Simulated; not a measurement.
Neutral radium, configuration [Rn] 7s2. All-electron calculation, non-relativistic Kohn-Sham, exchange-only B88, spin-polarised, spherical densities, point nucleus; relativity is left out, which matters for an element this heavy. Program: a radial shooting solver on a logarithmic mesh with Libxc functionals. Some entries of the table are withheld. Estimate them.

| orbital | occ. | eigenvalue (hartree) | <r^2> (bohr^2) | <1/r> (bohr^-1) |
|---|---|---|---|---|
| 1s | 2 | -3365.071 | 0.0003947 | 87.45 |
| 2s | 2 | -577.3846 | 0.006084 | 20.69 |
| 2p | 6 | -557.6634 | 0.004473 | 20.73 |
| 3s | 2 | -142.6553 | 0.03695 | 8.108 |
| 3p | 6 | -133.1094 | 0.03379 | (1) |
| 3d | 10 | -115.2733 | (2) | 8.016 |
| 4s | 2 | (3) | 0.1694 | 3.632 |
| 4p | 6 | -30.19781 | 0.1710 | 3.552 |
| 4d | 10 | -22.16600 | 0.1725 | 3.393 |
| 4f | 14 | -11.12177 | 0.1702 | 3.131 |
| 5s | 2 | -7.09963 | 0.7520 | 1.640 |
| 5p | 6 | -5.50443 | (4) | 1.546 |
| 5d | 10 | -2.77406 | 1.104 | 1.331 |
| 6s | 2 | -1.00995 | 3.961 | 0.6820 |
| 6p | 6 | -0.59616 | (5) | 0.5928 |
| 7s | 2 | -0.08920 | 32.51 | 0.2313 |

Answer. 
(1) 3p <1/r> (bohr^-1): 8.071
(2) 3d <r^2> (bohr^2): 0.02569
(3) 4s eigenvalue (hartree): -34.51972
(4) 5p <r^2> (bohr^2): 0.8348
(5) 6p <r^2> (bohr^2): 5.225

The run behind this took 0.29 s (wall time) on one thread (processor not recorded).
